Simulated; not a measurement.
Polarisability of the bohrium ion Bh6+, [Rn] 5f14 6d1, at imaginary frequency. Calculated with a radial shooting solver on a logarithmic mesh with Libxc functionals: scalar-relativistic Kohn-Sham, LDA (Slater exchange, VWN5 correlation), spin-polarised, spherical densities, finite nucleus; open shells are filled with parallel spins first (spin-orbit coupling, left out, can overturn this in heavy ions); Fermi nuclear charge, rms radius 5.97 fm (estimated from 0.836 A^(1/3) + 0.57 fm). Response by self-consistent Sternheimer equations with the Hartree and adiabatic LDA kernel, the relativistic mass of each level held fixed and spin-orbit coupling left out.

w (hartree),alpha1(iw) (bohr^3)
0.00266,3.468
0.0143,3.468
0.0360,3.466
0.0697,3.461
0.118,3.447
0.186,3.417
0.280,3.356
0.413,3.243
0.605,3.049
0.892,2.738
1.35,2.280
2.12,1.679
3.59,1.023
6.94,0.4576
17.5,0.1124

Static values: alpha1 = 3.468 bohr^3 (0.5140 angstrom^3; uncoupled 6.049). C6 = 18.96, triple-dipole C9 = 45.03 atomic units. One-pole (London) frequency 4 C6 / (3 alpha1^2) = 2.101 hartree, against 2.498 for minus the highest occupied eigenvalue.

The calculation behind this took 4 s of wall time on one thread (processor not recorded).
